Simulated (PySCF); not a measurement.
The vertical singlet excitations below were computed for one of the candidates. Theory: PySCF, TDDFT wB97X-D/def2-SVPD, vertical, gas phase, core orbitals frozen in the response. Geometries: PBE0-D3(BJ)/def2-SVP, one conformer each.

```
state  λ (nm)       f
   S1   295.3  0.0004
   S2   198.6   0.030
   S3   165.6   0.024
   S4   159.7   0.030
   S5   156.3  0.0033
   S6   154.9   0.019
   S7   147.9   0.070
   S8   146.8  0.0059
   S9   146.2   0.044
  S10   144.1  0.0049
```

Task: Which candidate is it? All have the formula C6H9FO2.
A. `C1C([C@@H]([C@@H](OC1)C)F)=O`
B. `C1C2([C@H](F)O[C@H]2C)CO1`
C. `CO[C@@H]1C=COC[C@H]1F`

Result: A. Its S1, at 4.20 eV, is the lowest among the candidates; the nearest of the others has S1 at 6.55 eV. S1 is HOMO→LUMO (95%). S1 has the pattern of n→π* at C=O. At the same level the other candidates give, for their lowest levels:
- `C[C@@H]1O[C@@H](F)C12COC2`: 173 nm (f 0.001); 158 nm (f 0.035); 151 nm (f 0.006); 149 nm (f 0.012); 146 nm (f 0.004); T1 6.89 eV; HOMO -9.57, LUMO 2.13 eV
- `CO[C@@H]1C=COC[C@H]1F`: 189 nm (f 0.182); 185 nm (f 0.030); 166 nm (f 0.044); 163 nm (f 0.005); 161 nm (f 0.004); T1 4.32 eV; HOMO -8.65, LUMO 2.10 eV
Triplets come from the Tamm–Dancoff approximation.

Time and hardware: 3 timed runs behind this (TDDFT wB97X-D/def2-SVPD; inputs of 18 atoms) needed 10 to 18 min of wall time each, on one thread of Arm Neoverse N1 or Intel Xeon at 2.5 GHz. The hosts were shared with other jobs, which can slow a run.
